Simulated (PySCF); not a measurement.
Isomers of CH10GeOSi2. Method: PBE0-D3(BJ)/def2-SVP geometry optimisation, gas phase in PySCF. One conformer each; no zero-point energy, no entropy. No frequencies were run at this level. Point groups hold within 0.08 Å.

Question: Rank from lowest to highest electronic energy at this level (kcal/mol).
A. `[SiH3:1][CH:2]([SiH3:3])[O:4][GeH3:5]` with Si1–C2–O4–Ge5 -133°
B. `[CH3:1][O:2][GeH2:3][SiH2:4][SiH3:5]` with C1–O2–Ge3–Si4 64°, O2–Ge3–Si4–Si5 -55°
C. `[CH3:1][Si@@H:2]([GeH3:3])[O:4][SiH3:5]` with C1–Si2–O4–Si5 -96°
D. `[CH3:1][SiH2:2][Si@H:3]([OH:4])[GeH3:5]` with C1–Si2–Si3–O4 -46°, Si2–Si3–O4–H -176°
E. `[SiH3:1][O:2][SiH2:3][CH2:4][GeH3:5]` with Si1–O2–Si3–C4 -26°, O2–Si3–C4–Ge5 62°
F. `[SiH3:1][CH2:2][GeH2:3][O:4][SiH3:5]` with Si1–C2–Ge3–O4 36°, C2–Ge3–O4–Si5 74°

Answer: C (0.0), E (5.8), F (19.3), D (21.6), B (50.2), A (65.2).

As drawn, the lowest has an Si–O bond, which the highest lacks. Neighbours under 2.5 kcal/mol apart ([SiH3][CH2][GeH2][O][SiH3] and C[SiH2][Si@H](O)[GeH3]) can change places with a better method, another conformer or zero-point energy.

| SMILES | E (Eh) | E rel (kcal/mol) | dipole (D) | point group | A, B, C (MHz) |
| --- | --- | --- | --- | --- | --- |
| C[Si@@H]([GeH3])O[SiH3] | -2774.24674 | 0.0 | 0.89 | C1 | 2331, 1036, 783.4 |
| [SiH3]O[SiH2][CH2][GeH3] | -2774.23744 | 5.8 | 1.02 | C1 | 2656, 970.1, 751.8 |
| [SiH3][CH2][GeH2][O][SiH3] | -2774.21596 | 19.3 | 1.90 | C1 | 2090, 1394, 911.6 |
| C[SiH2][Si@H](O)[GeH3] | -2774.21227 | 21.6 | 1.04 | C1 | 3603, 790.8, 685.8 |
| C[O][GeH2][SiH2][SiH3] | -2774.16671 | 50.2 | 1.10 | C1 | 2553, 1138, 850.2 |
| [SiH3]C([SiH3])[O][GeH3] | -2774.14291 | 65.2 | 1.72 | C1 | 2677, 948.6, 736.1 |

Q: How do the relative energies change in single points at PBE0/pcSseg-1 (no added dispersion term) on the same geometries?

A: 
| SMILES | PBE0-D3(BJ)/def2-SVP (kcal/mol) | PBE0/pcSseg-1 (kcal/mol) | shift |
| --- | --- | --- | --- |
| C[Si@@H]([GeH3])O[SiH3] | 0.0 | 0.0 | 0.0 |
| [SiH3]O[SiH2][CH2][GeH3] | 5.8 | 6.2 | +0.4 |
| [SiH3][CH2][GeH2][O][SiH3] | 19.3 | 20.1 | +0.8 |
| C[SiH2][Si@H](O)[GeH3] | 21.6 | 21.4 | -0.2 |
| C[O][GeH2][SiH2][SiH3] | 50.2 | 51.3 | +1.1 |
| [SiH3]C([SiH3])[O][GeH3] | 65.2 | 66.5 | +1.3 |

Each column counts from its own lowest isomer. The order is unchanged; the largest shift is 1.3 kcal/mol.

Wall time of the runs with 15 atoms in the input: PBE0/pcSseg-1 NMR shielding (6 runs), 22 to 59 s each; PBE0-D3(BJ)/def2-SVP geometry optimisation (6 runs), 56 s to 3.6 min each. They ran on one thread of various Arm Neoverse processors. The times give a sense of scale, and aren't a controlled comparison. The hosts were shared with other jobs.
